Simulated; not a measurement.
Consider the formal exchange of groups at a B–Si bond: `OB[SiH2][AlH2]` + `C=COCC` → `CCOBO` + `C=C[SiH2][AlH2]`.

Calculated with an electronic-structure code (gas phase, PBE0-D4/def2-TZVP geometries, no zero-point term in ΔE). CCSD(T)/CBS is the MP2 limit (def2-TZVPP, def2-QZVPP) plus CCSD(T) − MP2 in def2-TZVPP, frozen cores. Functionals use def2-TZVPP. B3LYP here is the variant with VWN-RPA as its local correlation; programs differ in this. One conformer a species, not always the lowest.

```
             level  ΔE (kJ/mol)  difference from CCSD(T)/CBS
            PBE-D4       -169.1                         24.5
         r2SCAN-D4       -181.2                         12.4
           PBE0-D4       -178.1                         15.5
          B3LYP-D4       -188.1                          5.5
           ωB97X-V       -184.4                          9.2
           ωB97M-V       -191.5                          2.1
            B2PLYP       -192.7                          0.9
               PBE       -169.0                         24.6
            r2SCAN       -181.2                         12.4
              PBE0       -178.0                         15.6
             B3LYP       -188.0                          5.6
     HF/def2-TZVPP       -208.5                        -14.9
    MP2/def2-TZVPP       -199.0                         -5.4
SCS-MP2/def2-TZVPP       -199.4                         -5.8
   CCSD/def2-TZVPP       -195.0                         -1.4
CCSD(T)/def2-TZVPP       -191.8                          1.8
     HF/def2-QZVPP       -209.3                        -15.7
    MP2/def2-QZVPP       -200.2                         -6.6
SCS-MP2/def2-QZVPP       -200.9                         -7.3
      HF/CBS(def2)       -209.4                        -15.8
     MP2/CBS(def2)       -200.7                         -7.1
    CCSD/CBS(def2)       -196.8                         -3.2
       CCSD(T)/CBS       -193.6                            0
```

Largest T1 diagnostic among the species: 0.015.

From PBE to PBE0 (25 % exact exchange), in def2-TZVPP and without D4, ΔE moves by −9.0 kJ/mol. In def2-TZVPP, CCSD(T) changes the Hartree–Fock value by +16.6 kJ/mol (the triples alone add +3.2 kJ/mol) and MP2 changes it by +9.5 kJ/mol.

CCSD(T)/CBS has its own doubt, a few kJ/mol and more with outer-core shells, so smaller differences from it don't rank the levels.

Wall-clock times of runs on species here (10 to 13 atoms): PBE0-D4/def2-TZVPP single point (4 runs), 1.4 to 4.3 s each; B3LYP-D4/def2-TZVPP single point (4 runs), 2.3 to 7.5 s each; wB97X-V/def2-TZVPP single point (4 runs), 4 to 13 s each; wB97M-V/def2-TZVPP single point (4 runs), 5.5 to 18 s each; MP2/def2-QZVPP single point (4 runs), 9 to 33 s each; CCSD(T)/def2-TZVPP single point (4 runs), 28 s to 7.4 min each. They ran on 2 to 4 threads of AMD EPYC 9B45 or Arm Neoverse V1. The hosts were shared, so the times are rough. The program was a development build.
